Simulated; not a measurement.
Results of a calculation; reference values are marked as such.
The mean radii <r> (bohr) of the occupied orbitals of an atom or ion are listed with their occupations. Level of theory: Dirac Kohn-Sham, PBE, spin-unpolarised, spherical densities, finite nucleus; Fermi nuclear charge, rms radius of each element as measured or else 0.836 A^(1/3) + 0.57 fm (a radial shooting solver on a logarithmic mesh with Libxc functionals).

orbital  occ.      <r>
1s1/2       2  0.01344
2s1/2       2  0.05558
2p1/2       2  0.04491
2p3/2       4  0.05525
3s1/2       2   0.1432
3p1/2       2   0.1343
3p3/2       4   0.1519
3d3/2       4   0.1307
3d5/2       6   0.1359
4s1/2       2   0.2892
4p1/2       2   0.2842
4p3/2       4   0.3103
4d3/2       3   0.2970

Name the element and its charge. Open shells, if any, fill j = l - 1/2 first.

Answer. Z = 93, neptunium, charge +54: Np54+ in [Kr] 4d3. The 1s radius gives Z: for a bare nucleus <r> = (2 gamma + 1)/(2Z) with gamma = sqrt(1 - (Z/c)^2), 0.01327 bohr for Z = 93, and screening makes it slightly larger (0.01344 here). The occupations add up to 39, and the charge is Z minus that.

Time and hardware: the run behind this took 0.1 s of wall time on one thread (processor not recorded).
